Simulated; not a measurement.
Molecule: C5H12N2O (charge 0, singlet). 
Coordinates optimised at B3LYP-D3(BJ)/def2-TZVP:
SMILES: CN(C)C(=O)N(C)C
```xyz
20

C      1.3146    -1.5952     0.0576
N      1.1551    -0.1742    -0.2070
C      2.3999     0.5719    -0.2500
C      0.0324     0.5245     0.2084
O      0.1024     1.6587     0.6591
N     -1.1747    -0.1446     0.0803
C     -2.3339     0.4967     0.6747
C     -1.4731    -0.9719    -1.0777
H      1.6632    -2.1279    -0.8318
H      2.0511    -1.7494     0.8547
H      0.3752    -2.0308     0.3823
H      2.2060     1.5888    -0.5778
H      2.8853     0.6167     0.7321
H      3.0789     0.0856    -0.9528
H     -3.0898    -0.2629     0.8824
H     -2.0471     0.9856     1.6008
H     -2.7700     1.2525     0.0107
H     -1.9136    -1.9277    -0.7798
H     -0.5724    -1.1640    -1.6518
H     -2.1875    -0.4596    -1.7325
```

Quantity: vertical triplet-singlet gap (E(triplet) - E(singlet); each state is the SCF solution reached for its spin; the UHF <S^2> is 2.22 for the triplet (pure: 2.00); for the triplet the Hartree-Fock reference is unstable and T1 is 0.037), in eV. Correlated levels leave the core frozen; radicals and triplets are spin-unrestricted; no spin-orbit term is included. No relativistic terms. 

```json
[
 {"level": "SVWN5/def2-TZVPD", "program": "unnamed code", "vertical triplet-singlet gap (eV)": "5.07"},
 {"level": "PBE/def2-TZVPD", "program": "unnamed code", "vertical triplet-singlet gap (eV)": "4.98"},
 {"level": "r2SCAN/def2-TZVPD", "program": "unnamed code", "vertical triplet-singlet gap (eV)": "5.11"},
 {"level": "B3LYP/def2-TZVPD", "program": "unnamed code", "vertical triplet-singlet gap (eV)": "5.25"},
 {"level": "PBE0/def2-TZVPD", "program": "unnamed code", "vertical triplet-singlet gap (eV)": "5.29"},
 {"level": "wB97M-V/def2-TZVPD", "program": "unnamed code", "vertical triplet-singlet gap (eV)": "5.68"},
 {"level": "B2PLYP/def2-TZVPD", "program": "unnamed code", "vertical triplet-singlet gap (eV)": "5.65"},
 {"level": "CCSD/aug-cc-pVDZ", "program": "unnamed code", "vertical triplet-singlet gap (eV)": "5.80"},
 {"level": "CCSD(T)/aug-cc-pVDZ", "program": "unnamed code", "vertical triplet-singlet gap (eV)": "5.66"}
]
```
